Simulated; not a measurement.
Input (MP2/def2-TZVP):

Input:
```yaml
crystal:
  periodic: [false, false, false]
  atoms:
    - {symbol: Tl, position_ang: [-0.00000000, -0.00000000, -1.13760339]}
    - {symbol: I, position_ang: [0.00000000, 0.00000000, 1.73860141]}
basis:
  gaussian:
    orbitals: def2-TZVP
magnetization: {spin_polarized: false}
correlation: {method: mp2, electrons: outside_noble_gas}
relax: {f_tol: 0.003, max_steps: 100}
```

Output:

```
WARN dft: RAYON_NUM_THREADS=1 ignored (pool sized by the plan → 1); use --threads N
Functional definition: HF
these checks for a lower state are left out or cut short: cluster_reference
integrals: 0.06 GiB planned
1020 factors; integrals over basis functions are off by at most 4.1e-4 eV
mean field: 0.28 GiB planned
mean field evaluation 1: about -12741.4125 eV, gradient 1.2e1 eV
mean field evaluation 2: about -12741.4201 eV, gradient 1.2e1 eV
mean field evaluation 4: about -12742.1638 eV, gradient 1.3e0 eV
mean field evaluation 8: about -12742.1764 eV, gradient 3.1e-4 eV
mean field -12742.17637911 eV, -468.2663449748 hartree, gradient 1.6e-6 eV, S^2 0.000000; 0 other end points of the search recorded, 0 dependent functions left out
18 core orbitals not correlated
reference -12742.17637911 eV, -468.2663449748 hartree; 5, 5 occupied and 77, 77 virtual orbitals, 1020 factors
densities: 0.22 GiB planned
second order -4.75166141 eV of doubles, -0.00000000 eV of singles
the calculation of the forces begins
mean field evaluation 16: about -12742.1764 eV, gradient 1.6e-6 eV
relax step   1: F+E_penalty+E_count = -12746.92804052 eV  Δ(F+E_penalty+E_count) = +0.000e0 eV  max|allowed force component| = 2.377e-2 eV/Å  Δτ_max = 0.0000 Å  (55 SCF iters, accepted)
these checks for a lower state are left out or cut short: starts, cluster_reference, orbital_swaps, neighbouring_geometries, increment
integrals: 0.06 GiB planned
1020 factors; integrals over basis functions are off by at most 4.1e-4 eV
mean field: 0.28 GiB planned
mean field -12742.17682456 eV, -468.2663613450 hartree, gradient 3.8e-6 eV, S^2 0.000000; 0 other end points of the search recorded, 0 dependent functions left out
18 core orbitals not correlated
reference -12742.17682456 eV, -468.2663613450 hartree; 5, 5 occupied and 77, 77 virtual orbitals, 1020 factors
densities: 0.22 GiB planned
second order -4.75126182 eV of doubles, -0.00000000 eV of singles
the calculation of the forces begins
relax step   2: F+E_penalty+E_count = -12746.92808638 eV  Δ(F+E_penalty+E_count) = -4.586e-5 eV  max|allowed force component| = 2.655e-3 eV/Å  Δτ_max = 0.0017 Å  (38 SCF iters, accepted)
these checks for a lower state are left out or cut short: cluster_reference
integrals: 0.06 GiB planned
1020 factors; integrals over basis functions are off by at most 4.1e-4 eV
mean field: 0.28 GiB planned
mean field evaluation 32: about -12742.1736 eV, gradient 4.8e-1 eV
mean field -12742.17682456 eV, -468.2663613450 hartree, gradient 3.8e-6 eV, S^2 0.000000; 1 other end points of the search recorded, 0 dependent functions left out
18 core orbitals not correlated
reference -12742.17682456 eV, -468.2663613450 hartree; 5, 5 occupied and 77, 77 virtual orbitals, 1020 factors
densities: 0.22 GiB planned
second order -4.75126182 eV of doubles, -0.00000000 eV of singles
the calculation of the forces begins
Total energy: -12746.92808638 eV, -468.4409669963 hartree
Atom 0 at     0.000000     0.000000    -1.139342 Å, force    -0.000000     0.000000    -0.002655 eV/Å
Atom 1 at    -0.000000    -0.000000     1.740340 Å, force     0.000000    -0.000000     0.002655 eV/Å
Dipole moment:    -0.000000    -0.000000    -1.022908 e Å
Checks for a lower state left out: cluster_reference
```
